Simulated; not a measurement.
Ligand exchange: C3H10Ge + Si(CH3)(SiH3)Cl2 → C2H7ClGe + Si(CH3)2(SiH3)Cl

Species: C3H10Ge `C[CH2][GeH2][CH3]`, singlet; Si(CH3)(SiH3)Cl2, singlet; C2H7ClGe `C[CH2][GeH2][Cl]`, singlet; Si(CH3)2(SiH3)Cl, singlet. The partners trade CH3 for Cl: Ge–CH3 and Si–Cl bonds give way to Ge–Cl and Si–CH3.

Shapes, held fixed at every level: PBE0-D4/def2-TZVP. Flexible molecules stand in one conformer, not always the lowest. Programs: an electronic-structure code. Electronic energies: no zero-point or thermal term.

| level | kind | ΔE (kJ/mol) | less CCSD(T)/def2-TZVPP |
| --- | --- | --- | --- |
| r2SCAN-D4/def2-TZVPP | meta-GGA | +1.6 | -2.6 |
| PBE0-D4/def2-TZVPP | global hybrid | +0.9 | -3.3 |
| wB97M-V/def2-TZVPP | range-separated hybrid | +1.8 | -2.4 |
| wB97X-V/def2-TZVPP | range-separated hybrid | +0.6 | -3.6 |
| B2PLYP/def2-TZVPP | double hybrid | +2.4 | -1.8 |
| CCSD/def2-TZVPP | coupled cluster or CI | +3.3 | -0.9 |
| CCSD(T)/def2-TZVPP | coupled cluster or CI | +4.2 | 0.0 |

The highest level, CCSD(T)/def2-TZVPP, gives ΔE = +4.2 kJ/mol; the levels span +0.6 to +4.2. The column of differences is taken from that level and isn't an error. No measured value is set beside it here. Relativity is left out for Ge. Outer-core shells of Ge are correlated in most correlated rows, in sets that cover them unevenly.

Timing: 27 timed runs behind this (inputs of 11 to 14 atoms) needed 2.4 s to 3.5 min of wall time each (median 7.5 s), on 2 to 4 threads of AMD EPYC 7R13 (where recorded), plus one NVIDIA H100 GPU for 6 of the runs. Some hosts and some GPUs were shared, and the program was a development build.
